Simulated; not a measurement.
Species: Fm61+. Configuration: [Kr] 4d3 (the NIST ground configuration).

All-electron calculation, Dirac Kohn-Sham, PBE, spin-unpolarised, spherical densities, point nucleus; open shells are shared between the two j in proportion to 2j + 1. Program: a radial shooting solver on a logarithmic mesh with Libxc functionals.

Energy parts (eV):
total: -867593.02
kinetic: 1148638.15
electron-nucleus: -2159069.36
Hartree: 154078.89
exchange-correlation: -11240.69

Orbitals (lengths in bohr, moments of r in powers of bohr; <r^-3> diverges for s and p1/2; r(90%) holds 90 % of the orbital's charge):
| orbital | occ. | eigenvalue (eV) | <r^2> | <r> | r(90%) | <r^-3> | small-component weight |
|---|---|---|---|---|---|---|---|
| 1s1/2 | 2 | -146154.5 | 0.0002039 | 0.01196 | 0.0224 | - | 1.56e-01 |
| 2s1/2 | 2 | -31080.18 | 0.002959 | 0.04932 | 0.0787 | - | 3.75e-02 |
| 2p1/2 | 2 | -30154.44 | 0.002000 | 0.03946 | 0.0676 | - | 3.76e-02 |
| 2p3/2 | 4 | -24290.43 | 0.003151 | 0.05083 | 0.0827 | 48140 | 3.05e-02 |
| 3s1/2 | 2 | -10572.71 | 0.01883 | 0.1277 | 0.189 | - | 1.33e-02 |
| 3p1/2 | 2 | -10167.97 | 0.01674 | 0.1193 | 0.181 | - | 1.32e-02 |
| 3p3/2 | 4 | -8746.629 | 0.02235 | 0.1387 | 0.207 | 12850 | 1.12e-02 |
| 3d3/2 | 4 | -8155.268 | 0.01650 | 0.1188 | 0.184 | 2303 | 1.11e-02 |
| 3d5/2 | 6 | -7879.761 | 0.01794 | 0.1243 | 0.191 | 1684 | 1.06e-02 |
| 4s1/2 | 2 | -4958.854 | 0.07499 | 0.2576 | 0.366 | - | 5.91e-03 |
| 4p1/2 | 2 | -4777.420 | 0.07265 | 0.2525 | 0.363 | - | 5.81e-03 |
| 4p3/2 | 4 | -4300.253 | 0.08958 | 0.2809 | 0.401 | 4515 | 5.15e-03 |
| 4d3/2 | 1.2 | -4037.063 | 0.08208 | 0.2674 | 0.390 | 815.1 | 4.96e-03 |
| 4d5/2 | 1.8 | -3943.458 | 0.08652 | 0.2749 | 0.400 | 584.9 | 4.81e-03 |

The highest occupied level is 4d5/2 at -3943.5 eV. The density falls to 0.001 e/bohr^3 at r = 0.76 bohr.

Time and hardware: the run behind this took 0.11 s (wall time) on one thread (processor not recorded).
